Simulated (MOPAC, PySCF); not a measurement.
CH$_{6}$O$_{2}$Si, SMILES `OCO[SiH3]` (H–O–C–O torsion -66°, O–C–O–Si torsion -57°), neutral singlet in the gas phase. 

Z-matrix (Å, degrees):
```
O
C 1 1.4069
H 2 1.0929 1 110.69
H 2 1.0931 3 110.04 1 -117.35
O 2 1.4039 3 105.37 4 -120.63
H 5 0.9649 2 108.67 3 173.25
Si 1 1.6582 2 123.20 3 60.31
H 7 1.4770 1 105.69 2 -161.35
H 7 1.4804 8 109.40 1 120.83
H 7 1.4836 8 110.62 9 120.18
```
Charge 0, multiplicity 1.

All levels are single points at this geometry (B3LYP-D3(BJ)/def2-TZVP); Pople sets use spherical d functions. Orbital energies aren't observables, and empty levels follow the basis.

BP86/6-31G* in PySCF gives HOMO (eV) = -6.58.

Task: Estimate the HOMO (eV) from each of these levels: ωB97X-D3(BJ)/def2-TZVP in PySCF; B3LYP/3-21G in PySCF; B3LYP/6-31G* in PySCF; B3LYP/LANL2DZ in PySCF; PBE/6-31G* in PySCF; SVWN5/6-31G* in PySCF; HF/3-21G in PySCF; HF/6-31G* in PySCF; AM1 in MOPAC; PM3 in MOPAC; PM6 in MOPAC; PM7 in MOPAC.

Result: 
```json
[
 {"level": "ωB97X-D3(BJ)/def2-TZVP in PySCF", "HOMO (eV)": "-10.98"},
 {"level": "B3LYP/3-21G in PySCF", "HOMO (eV)": "-7.50"},
 {"level": "B3LYP/6-31G* in PySCF", "HOMO (eV)": "-7.86"},
 {"level": "B3LYP/LANL2DZ in PySCF", "HOMO (eV)": "-7.95"},
 {"level": "PBE/6-31G* in PySCF", "HOMO (eV)": "-6.46"},
 {"level": "SVWN5/6-31G* in PySCF", "HOMO (eV)": "-6.56"},
 {"level": "HF/3-21G in PySCF", "HOMO (eV)": "-11.92"},
 {"level": "HF/6-31G* in PySCF", "HOMO (eV)": "-12.17"},
 {"level": "AM1 in MOPAC", "HOMO (eV)": "-10.98"},
 {"level": "PM3 in MOPAC", "HOMO (eV)": "-10.16"},
 {"level": "PM6 in MOPAC", "HOMO (eV)": "-11.03"},
 {"level": "PM7 in MOPAC", "HOMO (eV)": "-11.20"}
]
```
